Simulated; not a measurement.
Gas-phase electronic energies from the program, PBE0-D4/def2-TZVP geometries. CCSD(T)/CBS adds triple-zeta CCSD(T) − MP2 to the extrapolated MP2 energy (def2 sets, frozen cores). This one scheme is used for every species. Functionals use def2-TZVPP. Each species was taken in one conformer, which may not be the lowest.

Reaction (hydrogenolysis of the Si–Cl bond): `Cl[SiH2]C[SiH2]Cl` + H₂ → `[SiH3]C[SiH2]Cl` + HCl

Question: Is it downhill or uphill in electronic energy at CCSD(T)/CBS, and by how much? (Estimate.)

Answer: The calculation gave: Uphill: ΔE = +19.2 kcal/mol.

Question: What do these levels give: BLYP-D4, ωB97X-V, ωB97M-V, BLYP, CAM-B3LYP, MP2/def2-SVP? (Estimate.)

Answer: Computed: BLYP-D4 18.9, ωB97X-V 18.6, ωB97M-V 19.2, BLYP 16.9, CAM-B3LYP 17.0, MP2/def2-SVP 16.5 kcal/mol.

Question: What do rigid-rotor, harmonic-oscillator terms from PBE0-D4/def2-TZVP frequencies (298.15 K, 1 bar) make of the CCSD(T)/CBS value? (An estimate is asked.)

Answer: the program gave: ΔZPE = +1.6 kcal/mol, ΔH = +20.1 kcal/mol, ΔS = 28 J/(mol·K), ΔG = +18.1 kcal/mol. Modes under 50 cm⁻¹ make the entropy rough.

Largest T1 diagnostic among the species: 0.010.

The D4 term adds +1.7 kcal/mol with B3LYP and +0.9 kcal/mol with PBE0; it sums over pairs of atoms, weighted by their polarisabilities, and B3LYP, whose exchange is more repulsive, gets the larger term. Leaving LDA and LC-ωPBE aside and taking each functional with its dispersion term where it has one, the values, not all of them listed here, spread over 2.1 kcal/mol, from CAM-B3LYP-D4 to r2SCAN-D4. In def2-TZVPP, CCSD(T) changes the Hartree–Fock value by +1.6 kcal/mol (the triples alone add +0.8 kcal/mol) and MP2 changes it by +4.1 kcal/mol.

B3LYP here is the variant with VWN-RPA as its local correlation; programs differ in this.

Wall-clock times of runs on species here (2 to 11 atoms): BLYP-D4/def2-TZVPP single point (4 runs), 0.1 to 6.5 s each on 2 to 4 threads; CCSD(T)/def2-TZVPP single point (4 runs), 0.1 s to 2.6 min each on 2 to 4 threads, plus one NVIDIA H100 GPU for one of the runs; wB97X-V/def2-TZVPP single point (4 runs), 0.15 to 22 s each on 2 to 4 threads; PBE0-D4/def2-TZVP vibrational analysis (4 runs), 0.15 s to 3.5 min each on 2 to 4 threads, plus one NVIDIA H100 GPU for one of the runs. The processor wasn't recorded. Some GPUs were shared, so the times are rough. The program was a development build.
